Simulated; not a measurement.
Reactions of B₂FH₃O (`BOBF`).

Gas-phase electronic energies from the program, PBE0-D4/def2-TZVP geometries. CCSD(T)/CBS is the MP2 limit (def2-TZVPP, def2-QZVPP) plus CCSD(T) − MP2 in def2-TZVPP, frozen cores. This one scheme is used for every species. Functionals use def2-TZVPP. B3LYP here is the variant with VWN-RPA as its local correlation; programs differ in this. For Ge outer-core shells are correlated without core-valence functions, which leaves a few kJ/mol of doubt a bond. Scalar relativity is left out up to krypton. Each species was taken in one conformer, which may not be the lowest. Close contacts that the SMILES don't draw, and that count in the energies: Cl···B 2.32 Å in `CB([SiH3])CCl`.

```
                                                             reaction  CCSD(T)/CBS(def2) (kJ/mol)
                  `BOBF` + `C=C(O)B[SiH3]` → `C=C(O)BF` + `BOB[SiH3]`                          29
        `BOBF` + `C[CH2][GeH2][SiH3]` → `[BH2][GeH2][SiH3]` + `CCOBF`                           ?
        `BOBF` + `C=C(F)[SiH2][AlH2]` → `BOB[SiH2][AlH2]` + `C=C(F)F`                         225
`BOBF` + `[AlH2][CH2][CH2][GeH3]` → `FB[CH2][GeH3]` + `BO[CH2][AlH2]`                         148
          `BOBF` + `[CH3][GeH2][CH]=O` → `[BH2][GeH2][CH]=O` + `COBF`                           ?
                          `BOBF` + `CN[SiH3]` → `BN(C)[SiH3]` + `OBF`                         -35
                      `BOBF` + `FC([SiH3])S` → `BSC(F)[SiH3]` + `OBF`                          19
                                      `BOBF` + `NCS` → `BSCN` + `OBF`                           7
                  `BOBF` + `CB([SiH3])CCl` → `BB(C)CCl` + `FBO[SiH3]`                          25
         `BOBF` + `[F][GeH2][GeH3]` → `F[BH][GeH2][F]` + `B[O][GeH3]`                           ?
```

**Question.** Fill in the missing values. (Best estimate.)

**Answer.** The calculation gave: `BOBF` + `C[CH2][GeH2][SiH3]` → `[BH2][GeH2][SiH3]` + `CCOBF`: +180.8 kJ/mol; `BOBF` + `[CH3][GeH2][CH]=O` → `[BH2][GeH2][CH]=O` + `COBF`: +212.9 kJ/mol; `BOBF` + `[F][GeH2][GeH3]` → `F[BH][GeH2][F]` + `B[O][GeH3]`: +149.9 kJ/mol.

Largest T1 diagnostic: 0.017, for `BOB[SiH2][AlH2]`.

Wall-clock times of runs on species here (5 to 14 atoms): PBE0-D4/def2-TZVPP single point (29 runs), 1.6 to 7 s each on 2 to 4 threads, plus one NVIDIA H100 GPU for one of the runs; PBE0-D4/def2-TZVP relaxation (29 runs), 8 s to 2.9 min each on 2 to 4 threads, plus one NVIDIA H100 GPU for one of the runs; CCSD(T)/def2-QZVPP single point, 80 s on 2 threads; PBE0-D4/def2-TZVP vibrational analysis (23 runs), 33 s to 3.8 min each on 2 to 4 threads. They ran on various AMD EPYC, Arm Neoverse and Intel Xeon processors (where recorded). Some hosts and some GPUs were shared, so the times are rough. The program was a development build.
